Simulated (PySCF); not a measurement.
# Identify the compound

Molecular formula: C9H7N3. Simulated spectra:

$^{1}$H NMR (500 MHz, computed): δ 9.44 (s, 2H), 9.43 (d, 2H), 7.90 (m, 1H), 7.86 (m, 2H).

$^{13}$C{$^{1}$H} NMR (computed): δ 176.1 (C), 173.0 (CH), 140.3 (CH), 139.5 (C), 136.6 (CH), 134.1 (CH).

[PySCF 2.14.0 with density-fitted response routines: structure optimised with GFN2-xTB; σ from GIAO-PBE0/pcSseg-1; one computed conformer; isolated molecule; no relativistic terms; equivalent nuclei averaged]

References, each an isolated molecule treated in the same way: $^{1}$H and $^{13}$C against TMS.

Task: Choose the structure that fits.
A. Cn1nc(C#N)c2ccccc21
B. c1ccc(-c2cnnnc2)cc1
C. c1ccc(-c2ncncn2)cc1

Result: C. 

1. The formula gives 8 degrees of unsaturation (2 rings in the answer).
2. 6 carbon signals for 9 carbons: some carbons are equivalent by symmetry or fast rotation.
3. Carbon types of the structure: 2 × C, 7 × CH, which accounts for all hydrogens.
4. δC 176.1: substituted aromatic carbon next to a ring nitrogen.
5. δC 140.3, 136.6, 134.1: aromatic CH.
6. δC 139.5: substituted aromatic carbon.
7. δH 9.44: hydrogen on an aromatic CH between two ring heteroatoms; the ring current deshields protons in the ring plane.
8. δH 9.43, 7.90, 7.86: hydrogen on an aromatic CH; it sits in the deshielding region of the aromatic ring current.

The others: c1ccc(-c2cnnnc2)cc1 has carbons computed at 150.9, 139.3, 136.4, 135.8, 135.7, 133.8; Cn1nc(C#N)c2ccccc21 would give 9 carbon signals, not 6.

Shifts are as computed. Against solution values, carbons near 30 ppm lie about +3 ppm off and those near 130 ppm about +5 ppm. Of 1211 compounds with measured shifts, 218 miss one by over three times the rms of a fit or turn the order of signals round; such compounds aren't used in these exercises. No couplings were computed; multiplicities are counted from neighbouring protons, with m where these are inequivalent, close in shift, in a saturated or five-membered ring or joined by F or P, and br s for small geminal =CH2 splittings.

Cost: 3 timed runs behind this (PBE0/pcSseg-1 NMR shielding; inputs of 19 atoms) needed 37 to 96 s of wall time each, on one thread (processor not recorded).
